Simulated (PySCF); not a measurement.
Positional isomers: benzothiophene ethynyl+boryl. Gas-phase values, no solvent. One relaxed conformer stands for each flexible species; it need not be the lowest. Strings in code marks are SMILES.

These are PySCF with PBE0-D3(BJ)/def2-TZVP // PBE0-D3(BJ)/def2-SVP values and carry that method's errors. All candidates: neutral, multiplicity 1. Excitations are Tamm–Dancoff values on a coarser integration grid. The basis has no diffuse functions, so Rydberg states are missing or too high.

HOMO–LUMO gap: 4.27 eV
S1 excitation (TDA): 3.69 eV
LUMO: -2.28 eV

Question: Say which member has these values.
A) `Bc1cc(C#C)c2sccc2c1`
B) `Bc1cc(C#C)c2ccsc2c1`
C) `Bc1cc2c(C#C)cccc2s1`
D) `Bc1c(C#C)ccc2ccsc12`

Answer: B, `Bc1cc(C#C)c2ccsc2c1`. The others give `Bc1cc(C#C)c2sccc2c1`: 4.47 eV, 3.78 eV, -2.10 eV; `Bc1c(C#C)ccc2ccsc12`: 4.12 eV, 3.50 eV, -2.41 eV; `Bc1cc2c(C#C)cccc2s1`: 4.04 eV, 3.54 eV, -2.51 eV
